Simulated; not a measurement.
Values are calculated unless marked as measured or tabulated.
Species: a nucleus of charge 105.5 with 105 electrons. Configuration: [Rn] 5f14 6d3 7s2.

Level of theory: scalar-relativistic Kohn-Sham, PBE, spin-polarised, spherical densities, finite nucleus; open shells are filled with parallel spins first (spin-orbit coupling, left out, can overturn this in heavy ions); Fermi nuclear charge, rms radius 5.96 fm (estimated from 0.836 A^(1/3) + 0.57 fm) (a radial shooting solver on a logarithmic mesh with Libxc functionals).

Energy parts (hartree):
total: -39948.9353
kinetic: 50443.4391
electron-nucleus: -104280.4559
Hartree: 14496.7261
exchange-correlation: -608.6446

Orbitals (lengths in bohr, moments of r in powers of bohr; <r^-3> diverges for s and p1/2; r(90%) holds 90 % of the orbital's charge):
1s up: occ. 1; eigenvalue (hartree) -6014.320; <1/r> 161.4; r(90%) 0.0207; <r> 0.01096
1s down: occ. 1; eigenvalue (hartree) -6014.320; <1/r> 161.4; r(90%) 0.0207; <r> 0.01096
2s up: occ. 1; eigenvalue (hartree) -1189.681; <1/r> 38.14; r(90%) 0.0724; <r> 0.04596
2s down: occ. 1; eigenvalue (hartree) -1189.678; <1/r> 38.14; r(90%) 0.0724; <r> 0.04596
2p up: occ. 3; eigenvalue (hartree) -929.9623; <r^-3> 87270; <1/r> 28.91; r(90%) 0.0738; <r> 0.04493
2p down: occ. 3; eigenvalue (hartree) -929.9605; <r^-3> 87270; <1/r> 28.91; r(90%) 0.0738; <r> 0.04493
3s up: occ. 1; eigenvalue (hartree) -313.2674; <1/r> 13.80; r(90%) 0.176; <r> 0.1193
3s down: occ. 1; eigenvalue (hartree) -313.2669; <1/r> 13.80; r(90%) 0.176; <r> 0.1193
3p up: occ. 3; eigenvalue (hartree) -243.2679; <r^-3> 22380; <1/r> 11.27; r(90%) 0.190; <r> 0.1270
3p down: occ. 3; eigenvalue (hartree) -243.2674; <r^-3> 22380; <1/r> 11.27; r(90%) 0.190; <r> 0.1270
3d up: occ. 5; eigenvalue (hartree) -195.1539; <r^-3> 2140; <1/r> 10.25; r(90%) 0.180; <r> 0.1166
3d down: occ. 5; eigenvalue (hartree) -195.1527; <r^-3> 2140; <1/r> 10.25; r(90%) 0.180; <r> 0.1166
4s up: occ. 1; eigenvalue (hartree) -86.26300; <1/r> 6.048; r(90%) 0.365; <r> 0.2551
4s down: occ. 1; eigenvalue (hartree) -86.26150; <1/r> 6.048; r(90%) 0.365; <r> 0.2551
4p up: occ. 3; eigenvalue (hartree) -63.54319; <r^-3> 6313; <1/r> 5.077; r(90%) 0.406; <r> 0.2815
4p down: occ. 3; eigenvalue (hartree) -63.54184; <r^-3> 6313; <1/r> 5.077; r(90%) 0.406; <r> 0.2815
4d up: occ. 5; eigenvalue (hartree) -45.20527; <r^-3> 564.3; <1/r> 4.564; r(90%) 0.428; <r> 0.2907
4d down: occ. 5; eigenvalue (hartree) -45.20363; <r^-3> 564.3; <1/r> 4.564; r(90%) 0.428; <r> 0.2907
4f up: occ. 7; eigenvalue (hartree) -27.33716; <r^-3> 131.7; <1/r> 4.218; r(90%) 0.425; <r> 0.2784
4f down: occ. 7; eigenvalue (hartree) -27.33566; <r^-3> 131.7; <1/r> 4.218; r(90%) 0.425; <r> 0.2783
5s up: occ. 1; eigenvalue (hartree) -20.90027; <1/r> 2.833; r(90%) 0.718; <r> 0.5107
5s down: occ. 1; eigenvalue (hartree) -20.89654; <1/r> 2.833; r(90%) 0.719; <r> 0.5107
5p up: occ. 3; eigenvalue (hartree) -13.48970; <r^-3> 1708; <1/r> 2.367; r(90%) 0.828; <r> 0.5844
5p down: occ. 3; eigenvalue (hartree) -13.48668; <r^-3> 1707; <1/r> 2.367; r(90%) 0.828; <r> 0.5844
5d up: occ. 5; eigenvalue (hartree) -7.03079; <r^-3> 130.8; <1/r> 2.002; r(90%) 0.967; <r> 0.6681
5d down: occ. 5; eigenvalue (hartree) -7.02793; <r^-3> 130.8; <1/r> 2.003; r(90%) 0.966; <r> 0.6680
5f up: occ. 7; eigenvalue (hartree) -1.13102; <r^-3> 18.80; <1/r> 1.490; r(90%) 1.37; <r> 0.8826
5f down: occ. 7; eigenvalue (hartree) -1.12016; <r^-3> 18.96; <1/r> 1.497; r(90%) 1.36; <r> 0.8768
6s up: occ. 1; eigenvalue (hartree) -3.36188; <1/r> 1.223; r(90%) 1.56; <r> 1.097
6s down: occ. 1; eigenvalue (hartree) -3.34069; <1/r> 1.229; r(90%) 1.55; <r> 1.093
6p up: occ. 3; eigenvalue (hartree) -1.58779; <r^-3> 276.0; <1/r> 0.9309; r(90%) 2.01; <r> 1.395
6p down: occ. 3; eigenvalue (hartree) -1.54388; <r^-3> 282.8; <1/r> 0.9395; r(90%) 2.00; <r> 1.384
6d up: occ. 3; eigenvalue (hartree) -0.28315; <r^-3> 8.793; <1/r> 0.5597; r(90%) 3.57; <r> 2.296
6d down: occ. 0; eigenvalue (hartree) -0.22229; <r^-3> 8.619; <1/r> 0.5500; r(90%) 3.75; <r> 2.369
7s up: occ. 1; eigenvalue (hartree) -0.38950; <1/r> 0.4322; r(90%) 4.23; <r> 2.908
7s down: occ. 1; eigenvalue (hartree) -0.33581; <1/r> 0.4179; r(90%) 4.41; <r> 3.005

The highest occupied level is 6d up at -7.705 eV. The density falls to 0.001 e/bohr^3 at r = 4.64 bohr. Spin moment in Bohr magnetons: 3. Summed over all electrons, <r^2> = 78.20 bohr^2, which gives a Langevin (diamagnetic) susceptibility term of -61.9 x 10^-6 cm^3/mol. The spin density at the nucleus is -5.23 e/bohr^3 (1s 0.02, 2s -3.35, 3s 1.33, 4s 1.88, 5s 1.02, 6s -72.03, 7s 65.89). The electron density at the nucleus is 2.238e+07 e/bohr^3 (large components only).

The calculation behind this needed 0.39 s of wall time on one thread (processor not recorded).
